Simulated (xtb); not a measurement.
xtb input (GFN-FF):

```bash
xtb mol.xyz --gfnff --opt tight --chrg 0 --uhf 0
```
mol.xyz:
```
7

Te    -0.00000000     0.00000000    -0.00000000
H      1.73838604     0.01355639     0.01815586
H     -1.73838604    -0.01355639    -0.01815586
H     -0.01350383     1.73847378    -0.00509791
H      0.01350383    -1.73847378     0.00509791
H     -0.01819499     0.00495645     1.73843142
H      0.01819499    -0.00495645    -1.73843142
```

Output:

```
           -------------------------------------------------
          |                Calculation Setup                |
           -------------------------------------------------

          ==================== Thresholds ====================
          CN  :   150.00000
          rep :   500.00000
          disp:  2500.00000
          HB1 :   250.00000
          HB2 :   450.00000

          Pauling EN used:
          Z : 1  EN :  2.20
          Z :52  EN :  2.10
          electric field strengths (au): 0.000

           -------------------------------------------------
          |           Force Field Initialization            |
           -------------------------------------------------

          distances ...
          ----------------------------------------
          generating topology and atomic info file ...
          pair mat ...
          computing topology distances matrix with Floyd-Warshall algo ...
          making topology EEQ charges ...
          #fragments for EEQ constrain: 1
          ----------------------------------------
          generating topology and atomic info file ...
          pair mat ...
          computing topology distances matrix with Floyd-Warshall algo ...
          making topology EEQ charges ...
          #fragments for EEQ constrain: 1
          rings ...
          # BATM   0
          # H in HB   6

  atom   neighbors  erfCN metchar sp-hybrid imet pi  qest     coordinates
    1  Te      6    4.18   0.01         5    0    0   0.327   -0.000000    0.000000   -0.000000
    2  H       1    0.93   0.02         0    0    0  -0.054    3.285074    0.025618    0.034310
    3  H       1    0.93   0.02         0    0    0  -0.054   -3.285074   -0.025618   -0.034310
    4  H       1    0.93   0.02         0    0    0  -0.054   -0.025519    3.285239   -0.009634
    5  H       1    0.93   0.02         0    0    0  -0.054    0.025519   -3.285239    0.009634
    6  H       1    0.93   0.02         0    0    0  -0.054   -0.034384    0.009366    3.285159
    7  H       1    0.93   0.02         0    0    0  -0.054    0.034384   -0.009366   -3.285159

          #atoms :   7
          #bonds :   6
          #angl  :   15
          #tors  :   0
          #nmol  :   1
          #optfrag :   1
           -------------------------------------------------
          |                   G F N - F F                   |
          |          A general generic force-field          |
          |                  Version 1.0.3                  |
           -------------------------------------------------
          Number of HB bonds (bound hydrogen)     0
          Number of HB bonds (unbound hydrogen)   0
          Number of XB bonds                      0
[...]
------------------------------------------------------------------------

 ANCopt (total)                0 d,  0 h,  0 min,  0.001 sec
 optimizer setup                ...        0 min,  0.000 sec (  8.344%)
 model hessian                  ...        0 min,  0.000 sec ( 14.268%)
 ANC generation                 ...        0 min,  0.000 sec ( 13.257%)
 coordinate transformation      ...        0 min,  0.000 sec (  1.878%)
 single point calculation       ...        0 min,  0.000 sec ( 14.737%)
 optimization log               ...        0 min,  0.000 sec ( 12.623%)
 hessian update                 ...        0 min,  0.000 sec (  0.971%)
 rational function              ...        0 min,  0.000 sec ( 18.905%)

================
 final structure:
================
7
 xtb: 6.7.1
Te           0.00000000008400        0.00000000012107        0.00000000065054
H            1.67425609298065        0.01305628760159        0.01748608231608
H           -1.67425609286544       -0.01305628760181       -0.01748608176006
H           -0.01300566723959        1.67434059866136       -0.00490984603624
H            0.01300566700301       -1.67434059878536        0.00490984332576
H           -0.01752376659215        0.00477360488044        1.67429980209679
H            0.01752376662952       -0.00477360487729       -1.67429980059288

 Bond Distances (Angstroems)
 ---------------------------
Te1-H2=1.6744        Te1-H3=1.6744        Te1-H4=1.6744        Te1-H5=1.6744        Te1-H6=1.6744        Te1-H7=1.6744
H2-Te1=1.6744        H3-Te1=1.6744        H4-Te1=1.6744        H5-Te1=1.6744        H6-Te1=1.6744        H7-Te1=1.6744
 Te H  Rav=1.6744 sigma=0.0000  Rmin=1.6744  Rmax=1.6744     6

 selected bond angles (degree)
 --------------------
H3-Te1-H2=180.00               H4-Te1-H2= 90.00               H4-Te1-H3= 90.00               H5-Te1-H2= 90.00
H5-Te1-H3= 90.00               H5-Te1-H4=180.00               H6-Te1-H2= 90.00               H6-Te1-H3= 90.00
H6-Te1-H4= 90.00               H6-Te1-H5= 90.00               H7-Te1-H2= 90.00               H7-Te1-H3= 90.00
H7-Te1-H4= 90.00               H7-Te1-H5= 90.00               H7-Te1-H6=180.00

 selected dihedral angles (degree)
 ---------------------------------

           -------------------------------------------------
          |                Final Singlepoint                |
           -------------------------------------------------
         :::::::::::::::::::::::::::::::::::::::::::::::::::::
         ::                     SUMMARY                     ::
         :::::::::::::::::::::::::::::::::::::::::::::::::::::
         :: total energy              -0.609396634559 Eh    ::
         :: gradient norm              0.000181044929 Eh/a0 ::
         ::.................................................::
         :: bond energy               -0.615539725830 Eh    ::
         :: angle energy               0.000000000000 Eh    ::
         :: torsion energy             0.000000000000 Eh    ::
         :: repulsion energy           0.017483155284 Eh    ::
         :: electrostat energy        -0.009108045728 Eh    ::
         :: dispersion energy         -0.002232018286 Eh    ::
         :: HB energy                  0.000000000000 Eh    ::
         :: XB energy                  0.000000000000 Eh    ::
         :: bonded atm energy          0.000000000000 Eh    ::
         :: external energy            0.000000000000 Eh    ::
         :: add. restraining           0.000000000000 Eh    ::
         :: total charge               0.000000000000 e     ::
         :::::::::::::::::::::::::::::::::::::::::::::::::::::

           -------------------------------------------------
          |                Property Printout                |
           -------------------------------------------------

molecular dipole:
                 x           y           z       tot (Debye)
 q only:        0.000       0.000       0.000       0.000
           -------------------------------------------------
          |                Geometry Summary                 |
           -------------------------------------------------

      molecular mass/u    :      133.6507710
   center of mass at/Å    :        0.0000000       0.0000000       0.0000000
  moments of inertia/u·Å² :        0.1130349E+02   0.1130349E+02   0.1130349E+02
rotational constants/cm⁻¹ :        0.1491365E+01   0.1491365E+01   0.1491365E+01

 * 6 selected distances

     #   Z          #   Z                                           value/Å
     1  52 Te       2   1 H                                       1.6743985
     1  52 Te       3   1 H                                       1.6743985
     1  52 Te       4   1 H                                       1.6743985 (min)
     1  52 Te       5   1 H                                       1.6743985 (max)
     1  52 Te       6   1 H                                       1.6743985
     1  52 Te       7   1 H                                       1.6743985

 * 1 distinct bonds (by element types)

   Z      Z             #   av. dist./Å        max./Å        min./Å
   1 H   52 Te          6     1.6743985     1.6743985     1.6743985

optimized geometry written to: xtbopt.xyz

           -------------------------------------------------
          | TOTAL ENERGY               -0.609396634559 Eh   |
          | GRADIENT NORM               0.000181044929 Eh/α |
Note: The following floating-point exceptions are signalling: IEEE_UNDERFLOW_FLAG IEEE_DENORMAL
normal termination of xtb
           -------------------------------------------------
########################################################################
[WARNING] Runtime exception occurred
-1- gfnff_setup: Could not read topology file.
########################################################################

------------------------------------------------------------------------
------------------------------------------------------------------------
 total:
 SCF:
 ANC optimizer:
```
